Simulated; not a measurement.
Charge is removed step by step from the 5d (averaged over the sub-levels emptied) level of At, starting from [Hg] 6p5. Calculated with a radial shooting solver on a logarithmic mesh with Libxc functionals: Dirac Kohn-Sham, PBE, spin-unpolarised, spherical densities, finite nucleus; open shells are shared between the two j in proportion to 2j + 1; Fermi nuclear charge, rms radius 5.5391 fm.

removed (e),E - E(0) (eV),eigenvalue (eV),E minus straight line (eV)
0,0.000,-39.363,0.000
0.25,10.248,-42.642,-1.280
0.5,21.331,-46.041,-1.725
0.75,33.277,-49.545,-1.307
1,46.112,-53.147,0.000

Removing the whole electron costs 46.112 eV by Delta-SCF, against 39.363 eV from minus the eigenvalue at the starting occupation. Slater's transition state (half an electron removed) gives 46.041 eV. Integrating minus the eigenvalue over the occupation (Janak's theorem) gives 46.112 eV. The mean slope of the eigenvalue, de/dn, is 13.8 eV per electron.

Timing: 5 timed runs behind this needed 0.14 to 0.15 s of wall time each (median 0.14 s), on one thread (processor not recorded).
